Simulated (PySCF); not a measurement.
# Electron correlation in Po³⁺ (polonium, charge +3)

[Xe] 4f14 5d10 6s2 6p1, 2P determinant. Calculation: PySCF 2.14, in aug-cc-pwCVDZ-PP with ECP60MDF (6s5p4d1f, 48 functions); a scalar-relativistic core potential. Frozen: 5s2 5p6 5d10; 3 electrons correlated.

```tsv
level	correlation energy (mhartree)
CCSD	-35.21
(T)	-0.22
CCSD(T)	-35.43
CCSDT	-35.49
```

Diagnostics: T1 = 0.0049, D1 = 0.0118, largest double amplitude 0.072.

Spin-orbit coupling, absent here, splits the open shell strongly.

Cost of the coupled-cluster step: about 0.9 core-seconds, for 3 correlated electrons.
